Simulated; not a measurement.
Reaction (cleavage of the B–As bond): `B[As](C)[SiH3]` + `BO` → `BOB` + `C[AsH][SiH3]`

Computed with an electronic-structure code on PBE0-D4/def2-TZVP structures; ΔE is electronic, products minus reactants. CBS: MP2 limit from def2 TZ/QZ plus the TZ coupled-cluster correction, frozen cores. This one scheme is used for every species. Functionals use def2-TZVPP. For As outer-core shells are correlated without core-valence functions, which leaves a few kJ/mol of doubt a bond. Scalar relativity is left out up to krypton. Close contacts that the SMILES don't draw, and that count in the energies: H···B 1.36 Å in `B[As](C)[SiH3]`.

`B[As](C)[SiH3]`:

```xyz
12

B    -0.069   -1.305    0.674
As    0.180   -0.554   -1.303
C     1.428    0.940   -0.886
Si   -1.505    0.187    0.025
H     0.849   -1.029    1.390
H    -0.541   -2.405    0.678
H     1.384    1.678   -1.687
H     1.212    1.419    0.067
H     2.431    0.515   -0.845
H    -1.453    1.542    0.620
H    -1.037   -0.645    1.365
H    -2.880   -0.343   -0.097
```

`BO`:

Z-matrix (Å, degrees):
```
B
O 1 1.348
H 1 1.196 2 116.8
H 1 1.202 2 120.7 3 -180.0
H 2 0.961 1 113.5 3 180.0
```

`BOB`:

Cartesian coordinates in Å:
```
B -1.183 -0.163 0.198
O 0.113 -0.334 0.594
B 1.201 0.108 -0.101
H -1.419 0.413 -0.827
H -2.038 -0.604 0.908
H 2.279 -0.112 0.366
H 1.046 0.691 -1.138
```

`C[AsH][SiH3]`:

Z-matrix (Å, degrees):
```
C
As 1 1.980
H 1 1.089 2 112.6
H 1 1.090 2 108.4 3 121.4
H 1 1.090 2 108.2 3 -121.1
Si 2 2.360 1 96.1 3 46.4
H 2 1.525 1 96.2 3 -46.2
H 6 1.487 2 109.8 1 -168.6
H 6 1.488 2 108.4 1 72.7
H 6 1.489 2 112.3 1 -46.9
```

| level | ΔE (kJ/mol) |
| --- | --- |
| r2SCAN-D4 | -48.1 |
| HF/def2-TZVPP | -157.1 |
| CCSD/def2-TZVPP | -80.6 |
| MP2/CBS(def2) | -52.5 |

Question: What does CCSD(T)/CBS give? (An estimate is asked.)

Answer: the program gave: -64.1 kJ/mol. The listed levels differ from it by 16.0, -93.0, -16.5, 11.6 kJ/mol.

Largest T1 diagnostic among the species: 0.014.

From PBE to PBE0 (25 % exact exchange), in def2-TZVPP and without D4, ΔE moves by −13.2 kJ/mol. In def2-TZVPP, CCSD(T) changes the Hartree–Fock value by +89.7 kJ/mol (the triples alone add +13.2 kJ/mol) and MP2 changes it by +101.4 kJ/mol. The D4 term adds +7.7 kJ/mol with B3LYP and +4.0 kJ/mol with PBE0; it sums over pairs of atoms, weighted by their polarisabilities, and B3LYP, whose exchange is more repulsive, gets the larger term.

B3LYP here is the variant with VWN-RPA as its local correlation; programs differ in this.

CCSD(T)/CBS has its own doubt, a few kJ/mol and more with outer-core shells, so smaller differences from it don't rank the levels.

Wall-clock times of runs on species here (5 to 12 atoms): r2SCAN-D4/def2-TZVPP single point (4 runs), 1.5 to 3.6 s each; PBE0-D4/def2-TZVPP single point (4 runs), 0.65 to 5.5 s each; PBE0-D4/def2-TZVP relaxation (4 runs), 3.9 to 22 s each; PBE0-D4/def2-TZVP vibrational analysis (3 runs), 13 to 80 s each; CCSD(T)/def2-TZVPP single point (4 runs), 2.5 s to 1.7 min each. They ran on 2 to 4 threads of various Arm Neoverse and Intel Xeon processors (where recorded). Some hosts were shared, so the times are rough. The program was a development build.
